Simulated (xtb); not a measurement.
Cl₅Sb (SMILES [Cl][Sb]([Cl])([Cl])([Cl])[Cl]), singlet, geometry from GFN2-xTB; GFN2-xTB with ALPB(water) (xtb).

Starting point, a job that works:

Input for xtb:
```
$ xtb mol.xyz --gfn 2 --chrg 0 --uhf 0 --alpb water --json

# file mol.xyz
6

Sb    -0.00000000     0.00000000    -0.00000000
Cl     1.96949773    -0.36395964    -1.23270781
Cl     1.00843566    -1.01938883     1.91215478
Cl    -1.00843566     1.01938883    -1.91215478
Cl    -1.69224415    -1.63303023     0.02187406
Cl    -0.27725357     1.99698987     1.21083376
```

It converges to -25.11649 Eh.

Edit:
```diff
-$ xtb mol.xyz --gfn 2 --chrg 0 --uhf 0 --alpb water --json
+$ xtb mol.xyz --gfn 3 --chrg 0 --uhf 0 --alpb water --json
```

Problem. What happens when this is run?

Solution. --gfn 3 names no method. The program accepts it and gives the same energy as the correct input, -25.11649 Eh, so here the slip does no harm.

Edit:
```diff
-$ xtb mol.xyz --gfn 2 --chrg 0 --uhf 0 --alpb water --json
+$ xtb mol.xyz --gfn 2 --chrg 0 --uhf 0 --json
 # file mol.xyz
-6
+5
```

Problem. What does the program do after this edit?

Solution. The first line of the XYZ file counts one atom too few. The run ends without an error, but with the wrong result: -20.52851 Eh against -25.11649 Eh for the correct input (4.59 Eh). Signs: gap 3.58 eV in place of 3.31 eV; gradient norm 0.028 Eh/bohr in place of 0.001 Eh/bohr.

Edit:
```diff
-$ xtb mol.xyz --gfn 2 --chrg 0 --uhf 0 --alpb water --json
+$ xtb mol.xyz --gfn 2 --chrg 0 --uhf 0 --alpb dso --json
```

Problem. Predict the outcome of the edited job.

Solution. The solvent name is misspelt. The program stops before any SCF cycle: `-1- solv_model_loadInternalParam: solvent: 'dso' is not parametrized`.

Edit:
```diff
-$ xtb mol.xyz --gfn 2 --chrg 0 --uhf 0 --alpb water --json
+$ xtb mol.xyz --gfn 2 --alpb water --json
+# file .CHRG
+1
+
```

Problem. Predict the outcome of the edited job.

Solution. A .CHRG file left from another job sets the charge, as no --chrg was typed. The run ends without an error, but with the wrong result: -24.64314 Eh against -25.11649 Eh for the correct input (297.0 kcal/mol). Signs: gap 3.53 eV in place of 3.31 eV; gradient norm 0.012 Eh/bohr in place of 0.001 Eh/bohr.
